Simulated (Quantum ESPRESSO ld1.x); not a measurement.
Results of a calculation; reference values are marked as such.
The polonium ion Po40+, configuration [Kr] 4d8. Level of theory: Dirac Kohn-Sham, BLYP, spin-unpolarised, spherical densities, point nucleus; open shells are shared between the two j in proportion to 2j + 1 (ld1.x of Quantum ESPRESSO 7.5).

Normalised radial functions P(r) = r R(r) (large component), r in bohr:

r,5p3/2
0.001677,0.0082
0.002462,0.0164
0.003643,0.0329
0.005349,0.0634
0.007853,0.1181
0.01162,0.2105
0.01706,0.3406
0.02505,0.4810
0.03707,0.5308
0.05443,0.3128
0.07991,-0.2419
0.1183,-0.7266
0.1736,-0.2775
0.2549,0.8439
0.3773,0.5071
0.5539,-1.2435
0.8132,-1.2499
1.203,-0.2404
1.767,-0.0067

5p3/2 (empty): eigenvalue -1246.2 eV, 3 radial nodes at r = 0.0689, 0.191, 0.422 bohr, <r> = 0.653 bohr, 90 % of the charge inside 0.911 bohr.

Run time: the run behind this took 1.6 s of wall time on one thread (processor not recorded).
